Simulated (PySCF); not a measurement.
Isomers of C8H11N, mass 121.089 u with the commonest isotopes. The calculation used PBE0/pcSseg-1 in PySCF (dipole) on a GFN2-xTB geometry, gas phase. One conformer each, none proved a minimum here; rigid rotors.

Problem. Order these by rotational constant A, largest first.
A. `[CH3:1][CH2:2][CH2:3][c:4]1[cH:5][cH:6][cH:7][cH:8][n:9]1` with C1–C2–C3–C4 -66°, C2–C3–C4–C5 -75°
B. `[CH3:1][c:2]1[cH:3][cH:4][c:5]([CH2:6][NH2:7])[cH:8][cH:9]1` with C4–C5–C6–N7 -88°, C5–C6–N7–H -59° and 59°
C. `[CH3:1][CH2:2][CH2:3][c:4]1[cH:5][cH:6][n:7][cH:8][cH:9]1` with C1–C2–C3–C4 180°, C2–C3–C4–C5 89°

Solution. C (4570 MHz), B (4423 MHz), A (3370 MHz).

Problem. Order these by out-of-plane moment Σ m c² = (Ia + Ib − Ic)/2, smallest first.
A. `[CH3:1][CH2:2][CH2:3][c:4]1[cH:5][cH:6][cH:7][cH:8][n:9]1` with C1–C2–C3–C4 -66°, C2–C3–C4–C5 -75°
B. `[CH3:1][c:2]1[cH:3][cH:4][c:5]([CH2:6][NH2:7])[cH:8][cH:9]1` with C4–C5–C6–N7 -88°, C5–C6–N7–H -59° and 59°
C. `[CH3:1][CH2:2][CH2:3][c:4]1[cH:5][cH:6][n:7][cH:8][cH:9]1` with C1–C2–C3–C4 180°, C2–C3–C4–C5 89° (4-propylpyridine)

Solution. B (23.08 u·Å²), C (23.71 u·Å²), A (49.03 u·Å²).

Problem. Order these by rotational constant C, smallest first.
A. `[CH3:1][CH2:2][CH2:3][c:4]1[cH:5][cH:6][cH:7][cH:8][n:9]1` with C1–C2–C3–C4 -66°, C2–C3–C4–C5 -75° (2-propylpyridine)
B. `[CH3:1][c:2]1[cH:3][cH:4][c:5]([CH2:6][NH2:7])[cH:8][cH:9]1` with C4–C5–C6–N7 -88°, C5–C6–N7–H -59° and 59°
C. `[CH3:1][CH2:2][CH2:3][c:4]1[cH:5][cH:6][n:7][cH:8][cH:9]1` with C1–C2–C3–C4 180°, C2–C3–C4–C5 89° (4-propylpyridine)

Solution. C (785.9 MHz), B (847.8 MHz), A (1003 MHz).

| SMILES | point group | Ia (u·Å²) | Ib (u·Å²) | Ic (u·Å²) | κ | μa (D) | μb (D) | μc (D) |
| --- | --- | --- | --- | --- | --- | --- | --- | --- |
| Cc1ccc(CN)cc1 | Cs | 114.27 | 528.03 | 596.14 | -0.94 | 1.63 | 0.00 | 0.37 |
| CCCc1ccccn1 | C1 | 149.97 | 451.89 | 503.79 | -0.90 | 0.70 | 1.56 | 0.76 |
| CCCc1ccncc1 | Cs | 110.59 | 579.90 | 643.08 | -0.95 | 2.80 | 0.00 | 0.45 |

Run times: 3 timed runs behind this (PBE0/pcSseg-1 NMR shielding; inputs of 20 atoms) took 34 to 37 s of wall time each, on one thread (processor not recorded).
